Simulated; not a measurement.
C3H6OSi, SMILES C1[SiH2]C(C1)=O.

Coordinates come from a PBE-D3(BJ)/def2-SVP optimisation. The geometry has at least one imaginary mode, so it is a saddle point at that level. The structure was generated by enumeration, and PubChem lists no compound with its InChIKey, so it may never have been made.

Two levels are set side by side: PBE/def2-TZVPD and CAM-B3LYP/def2-TZVPD. Energy differences of separate SCF runs at the same geometry; the states with an electron removed or added have multiplicity 2 and 2. Differences are taken from unrounded values.

```csv
quantity,CAM-B3LYP,PBE,PBE minus CAM-B3LYP
vertical ionisation energy (eV),8.87,8.63,-0.24
vertical singlet–triplet gap (eV),2.54,2.40,-0.14
```
